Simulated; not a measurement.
MoC₄N₄O₄⁻, that is Mo(NCO)4 with one electron more. Total charge -1; doublet. Geometry PBE-D4/def2-SVP, that of the neutral singlet.

```xyz
13

Mo   -0.0004    0.0012   -0.0008
N     0.3230   -0.7754    1.7162
C     0.5471   -1.2734    2.8103
O     0.7739   -1.7550    3.8658
N     0.4987   -1.4066   -1.1944
C     0.8047   -2.3177   -1.9505
O     1.0924   -3.2040   -2.6779
N    -1.7288    0.5046   -0.6452
C    -2.8266    0.8317   -1.0734
O    -3.8833    1.1511   -1.4962
N     0.9066    1.6801    0.1214
C     1.4750    2.7589    0.2140
O     2.0177    3.8045    0.3108
```

In the def2 sets Mo takes a core potential; there is no spin–orbit coupling. At PBE-D4/def2-TZVP, r2SCAN-D4/def2-TZVP the highest occupied level of the charge -1 doublet lies above zero (up to 0.21 eV). It is a level of β spin, whose loss leaves a triplet; that state wasn't run at this geometry and level. The electron is either unbound and held by the finite basis, or the level is raised by self-interaction error.

Estimate the α-spin orbital energies around the gap (eV) with PBE-D4/def2-TZVP, r2SCAN-D4/def2-TZVP, PBE0-D4/def2-TZVP.


```json
{"orbital": "HOMO−5", "PBE-D4/def2-TZVP": "-3.94", "r2SCAN-D4/def2-TZVP": "-4.25", "PBE0-D4/def2-TZVP": "-5.34"}
{"orbital": "HOMO−4", "PBE-D4/def2-TZVP": "-3.47", "r2SCAN-D4/def2-TZVP": "-3.77", "PBE0-D4/def2-TZVP": "-4.84"}
{"orbital": "HOMO−3", "PBE-D4/def2-TZVP": "-3.47", "r2SCAN-D4/def2-TZVP": "-3.77", "PBE0-D4/def2-TZVP": "-4.84"}
{"orbital": "HOMO−2", "PBE-D4/def2-TZVP": "-3.41", "r2SCAN-D4/def2-TZVP": "-3.71", "PBE0-D4/def2-TZVP": "-4.78"}
{"orbital": "HOMO−1", "PBE-D4/def2-TZVP": "-0.31", "r2SCAN-D4/def2-TZVP": "-0.55", "PBE0-D4/def2-TZVP": "-1.57"}
{"orbital": "HOMO", "PBE-D4/def2-TZVP": "0.02", "r2SCAN-D4/def2-TZVP": "-0.17", "PBE0-D4/def2-TZVP": "-1.17"}
{"orbital": "LUMO", "PBE-D4/def2-TZVP": "0.95", "r2SCAN-D4/def2-TZVP": "1.06", "PBE0-D4/def2-TZVP": "1.84"}
{"orbital": "LUMO+1", "PBE-D4/def2-TZVP": "0.95", "r2SCAN-D4/def2-TZVP": "1.06", "PBE0-D4/def2-TZVP": "1.84"}
{"orbital": "LUMO+2", "PBE-D4/def2-TZVP": "1.71", "r2SCAN-D4/def2-TZVP": "1.86", "PBE0-D4/def2-TZVP": "2.56"}
{"orbital": "LUMO+3", "PBE-D4/def2-TZVP": "2.58", "r2SCAN-D4/def2-TZVP": "3.04", "PBE0-D4/def2-TZVP": "3.22"}
{"orbital": "LUMO+4", "PBE-D4/def2-TZVP": "3.25", "r2SCAN-D4/def2-TZVP": "3.79", "PBE0-D4/def2-TZVP": "3.87"}
{"orbital": "LUMO+5", "PBE-D4/def2-TZVP": "3.25", "r2SCAN-D4/def2-TZVP": "3.79", "PBE0-D4/def2-TZVP": "3.87"}
{"orbital": "β HOMO", "PBE-D4/def2-TZVP": "0.21", "r2SCAN-D4/def2-TZVP": "0.11", "PBE0-D4/def2-TZVP": "-0.90"}
{"orbital": "β LUMO", "PBE-D4/def2-TZVP": "0.44", "r2SCAN-D4/def2-TZVP": "0.68", "PBE0-D4/def2-TZVP": "1.40"}
```

Wall-clock times with 13 atoms in the input: PBE-D4/def2-TZVP single point, 27 s; r2SCAN-D4/def2-TZVP single point, 93 s; PBE0-D4/def2-TZVP single point, 5.1 min. They ran on 4 threads of Intel Xeon Platinum 8259CL. Launch command: `dft run in.yaml --threads 4 --pin off --events-out ev --progress --plain --max-ram 6963MiB`. This isn't a like-for-like benchmark. The hosts were shared, so the times are rough. The program was a development build.
